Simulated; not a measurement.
Nudged elastic band run: F₄GeH₂O

Input:

```yaml
crystal:
  periodic: [false, false, false]
  atoms:
    - { symbol: Ge, position_ang: [-0.069016, -0.049865, 0.080815] }
    - { symbol: O, position_ang: [-0.181366, -0.173809, 1.827041] }
    - { symbol: H, position_ang: [-0.754574, 0.500428, 2.212203] }
    - { symbol: F, position_ang: [1.459929, 0.381016, -0.524073] }
    - { symbol: F, position_ang: [-1.066812, 1.300501, -0.276076] }
    - { symbol: F, position_ang: [-0.766163, -1.332324, -0.790261] }
    - { symbol: F, position_ang: [1.249114, -1.893576, 0.924722] }
    - { symbol: H, position_ang: [0.941788, -1.626969, 1.768629] }
basis:
  gaussian: { orbitals: def2-SVP }
hamiltonian:
  xc: r2scanh
  dispersion: d4
neb:
  order_check: false
  images: 7
  f_tol: 0.03
  max_iterations: 60
  final_atoms:
    - { symbol: Ge, position_ang: [0.36969728, -0.15123029, -0.07615455] }
    - { symbol: O, position_ang: [-0.40190692, -0.356849, 1.97680188] }
    - { symbol: H, position_ang: [-1.18930327, -0.91654212, 1.92370856] }
    - { symbol: F, position_ang: [0.97802222, -0.1002271, -1.67802528] }
    - { symbol: F, position_ang: [0.16943259, 1.51112892, 0.24360889] }
    - { symbol: F, position_ang: [-1.05608208, -1.07781283, -0.34281885] }
    - { symbol: F, position_ang: [1.68475955, -0.94414021, 0.7010605] }
    - { symbol: H, position_ang: [0.25828062, -0.85892536, 2.47481884] }
  initial_path:
    images:
      - { positions_ang: [[-0.069016, -0.049865, 0.080815], [-0.181366, -0.173809, 1.827041], [-0.754574, 0.500428, 2.212203], [1.459929, 0.381016, -0.524073], [-1.066812, 1.300501, -0.276076], [-0.766163, -1.332324, -0.790261], [1.249114, -1.893576, 0.924722], [0.941788, -1.626969, 1.768629]] }
      - { positions_ang: [[-0.05476036, -0.03750452, 0.06104741], [-0.13428715, -0.13157264, 1.90069459], [-0.78957157, 0.29970187, 2.2757027], [1.48667523, 0.29271994, -0.53598683], [-1.00799774, 1.31485509, -0.34393458], [-0.77080594, -1.34511198, -0.73111349], [1.20023325, -1.80846478, 0.84686572], [0.8834143, -1.47922098, 1.74972447]] }
      - { positions_ang: [[-0.04050472, -0.02514404, 0.04127983], [-0.08720831, -0.08933627, 1.97434819], [-0.82456915, 0.09897574, 2.3392024], [1.51342146, 0.20442389, -0.54790066], [-0.94918348, 1.32920918, -0.41179316], [-0.77544889, -1.35789997, -0.67196597], [1.15135249, -1.72335357, 0.76900943], [0.8250406, -1.33147296, 1.73081994]] }
      - { positions_ang: [[-0.02624908, -0.01278356, 0.02151224], [-0.04012946, -0.04709991, 2.04800178], [-0.85956672, -0.10175038, 2.4027021], [1.54016768, 0.11612783, -0.55981448], [-0.89036922, 1.34356326, -0.47965175], [-0.78009183, -1.37068795, -0.61281846], [1.10247174, -1.63824235, 0.69115315], [0.76666689, -1.18372494, 1.71191541]] }
      - { positions_ang: [[-0.01199344, -0.00042308, 0.00174466], [0.00694938, -0.00486355, 2.12165538], [-0.89456429, -0.30247651, 2.46620181], [1.56691391, 0.02783178, -0.57172831], [-0.83155496, 1.35791735, -0.54751033], [-0.78473477, -1.38347594, -0.55367095], [1.05359098, -1.55313113, 0.61329687], [0.70829319, -1.03597691, 1.69301088]] }
      - { positions_ang: [[0.08342924, -0.03812489, -0.01773015], [-0.09526469, -0.09285991, 2.085442], [-0.96824904, -0.45599292, 2.3305785], [1.41969099, -0.00418294, -0.84830255], [-0.58130807, 1.39622024, -0.34973052], [-0.8525716, -1.30706016, -0.50095792], [1.21138312, -1.4008834, 0.63523777], [0.59579005, -0.99171403, 1.88846287]] }
      - { positions_ang: [[0.17885192, -0.07582669, -0.03720495], [-0.19747877, -0.18085627, 2.04922863], [-1.04193378, -0.60950932, 2.19495519], [1.27246807, -0.03619766, -1.1248768], [-0.33106118, 1.43452313, -0.15195072], [-0.92040843, -1.23064438, -0.4482449], [1.36917526, -1.24863567, 0.65717868], [0.48328691, -0.94745114, 2.08391486]] }
      - { positions_ang: [[0.2742746, -0.11352849, -0.05667975], [-0.29969284, -0.26885264, 2.01301526], [-1.11561852, -0.76302572, 2.05933187], [1.12524514, -0.06821238, -1.40145104], [-0.0808143, 1.47282603, 0.04582908], [-0.98824525, -1.1542286, -0.39553187], [1.52696741, -1.09638794, 0.67911959], [0.37078376, -0.90318825, 2.27936685]] }
      - { positions_ang: [[0.36969728, -0.15123029, -0.07615455], [-0.40190692, -0.356849, 1.97680188], [-1.18930327, -0.91654212, 1.92370856], [0.97802222, -0.1002271, -1.67802528], [0.16943259, 1.51112892, 0.24360889], [-1.05608208, -1.07781283, -0.34281885], [1.68475955, -0.94414021, 0.7010605], [0.25828062, -0.85892536, 2.47481884]] }
```

Run as:

```bash
$ dft run input.yaml --threads 4 --pin off --max-ram 5120MiB --backend cpu --events-out ev --progress --plain --runs-dir out
```

Output, in part (warnings, iteration lines, the closing report on the highest movable image, with atoms numbered from 0):

```
NEB end point (image 0): max|allowed force component| = 2.835e-2 eV/Å (the criterion of neb.relax_end_points is 1.000e-2)
NEB end point (image 8): max|allowed force component| = 1.290e-2 eV/Å (the criterion of neb.relax_end_points is 1.000e-2)
NEB iter   1: max|band force component| = 9.155e0 eV/Å  barrier→ = 2.4248 eV  barrier← = 2.8618 eV  Δτ_max = 0.2000 Å  (231 SCF iters)
NEB iter   2: max|band force component| = 2.824e0 eV/Å  barrier→ = 0.8664 eV  barrier← = 1.3034 eV  Δτ_max = 0.2000 Å  (206 SCF iters)
NEB iter   3: max|band force component| = 1.376e0 eV/Å  barrier→ = 0.6058 eV  barrier← = 1.0428 eV  Δτ_max = 0.1932 Å  (201 SCF iters)
NEB iter   4: max|band force component| = 1.127e0 eV/Å  barrier→ = 0.5227 eV  barrier← = 0.9597 eV  Δτ_max = 0.0608 Å  (191 SCF iters)
NEB iter   5: max|band force component| = 5.504e-1 eV/Å  barrier→ = 0.4400 eV  barrier← = 0.8770 eV  Δτ_max = 0.0975 Å  (184 SCF iters)
NEB iter   6: max|band force component| = 4.393e-1 eV/Å  barrier→ = 0.4308 eV  barrier← = 0.8677 eV  CI = image 3  Δτ_max = 0.1983 Å  (179 SCF iters)
NEB iter   7: max|band force component| = 2.360e0 eV/Å  barrier→ = 0.4457 eV  barrier← = 0.8827 eV  CI = image 3  Δτ_max = 0.1002 Å  (190 SCF iters)
NEB iter   8: max|band force component| = 9.520e-1 eV/Å  barrier→ = 0.4184 eV  barrier← = 0.8553 eV  CI = image 3  Δτ_max = 0.1998 Å  (180 SCF iters)
NEB iter   9: max|band force component| = 4.535e-1 eV/Å  barrier→ = 0.3985 eV  barrier← = 0.8355 eV  CI = image 3  Δτ_max = 0.1220 Å  (185 SCF iters)
NEB iter  10: max|band force component| = 4.098e-1 eV/Å  barrier→ = 0.3918 eV  barrier← = 0.8288 eV  CI = image 3  Δτ_max = 0.0407 Å  (178 SCF iters)
NEB iter  11: max|band force component| = 9.293e-2 eV/Å  barrier→ = 0.3901 eV  barrier← = 0.8271 eV  CI = image 3  Δτ_max = 0.0583 Å  (180 SCF iters)
NEB iter  12: max|band force component| = 9.040e-2 eV/Å  barrier→ = 0.3892 eV  barrier← = 0.8262 eV  CI = image 3  Δτ_max = 0.0260 Å  (176 SCF iters)
NEB iter  13: max|band force component| = 3.138e-2 eV/Å  barrier→ = 0.3889 eV  barrier← = 0.8259 eV  CI = image 3  Δτ_max = 0.0230 Å  (171 SCF iters)
NEB iter  14: max|band force component| = 2.616e-2 eV/Å  barrier→ = 0.3887 eV  barrier← = 0.8257 eV  CI = image 3  Δτ_max = 0.0000 Å  (351 SCF iters)
Total energy: -69444.78579069 eV, -2552.0488064416 hartree
Atom 0 at     0.104658    -0.206465     0.021768 Å, force     0.002518     0.002245    -0.002909 eV/Å
Atom 1 at     0.037119    -0.093052     1.887983 Å, force    -0.001651    -0.008560     0.002259 eV/Å
Atom 2 at    -0.800191     0.090649     2.333837 Å, force    -0.001517     0.005135    -0.000170 eV/Å
Atom 3 at     1.543052     0.328674    -0.713062 Å, force    -0.000797    -0.002391     0.001208 eV/Å
Atom 4 at    -0.915822     1.165966    -0.192300 Å, force    -0.001063     0.002365     0.001022 eV/Å
Atom 5 at    -0.846182    -1.371407    -0.786404 Å, force     0.001120    -0.002288     0.002566 eV/Å
Atom 6 at     1.086910    -1.687435     0.873099 Å, force     0.002747    -0.001347    -0.006258 eV/Å
Atom 7 at     0.603356    -1.121529     1.798080 Å, force    -0.001358     0.004841     0.002282 eV/Å
Dipole moment:    -0.266628    -0.033347     0.800210 e Å
```

The forces met the threshold. A vibrational analysis at the climbing image gives one clearly imaginary mode, 718i cm⁻¹: a first-order saddle point. The orbitals stay closed-shell, which can raise the energy where a bond breaks towards radicals; this wasn't checked here.

Final band (atoms are numbered from 1 in the order of the input):

| image | path coordinate (Å) | energy (kcal/mol) | F7–H8 (Å) | Ge1–F7 (Å) | O2–H8 (Å) |
| --- | --- | --- | --- | --- | --- |
| 0 | 0.00 | 0.0 | 0.94 | 2.42 | 1.84 |
| 1 | 0.33 | 0.9 | 0.95 | 2.33 | 1.66 |
| 2 | 0.66 | 4.5 | 1.00 | 2.15 | 1.44 |
| 3 | 0.99 | 9.0 | 1.19 | 1.97 | 1.18 |
| 4 | 1.74 | -1.9 | 1.99 | 1.76 | 0.97 |
| 5 | 2.49 | -4.1 | 2.30 | 1.74 | 0.97 |
| 6 | 3.24 | -7.5 | 2.46 | 1.72 | 0.96 |
| 7 | 3.99 | -9.6 | 2.41 | 1.72 | 0.97 |
| 8 | 4.74 | -10.1 | 2.28 | 1.72 | 0.97 |

The run took 5 min on 4 threads of Arm Neoverse V1 (shared host), peak memory 0.32 GiB.
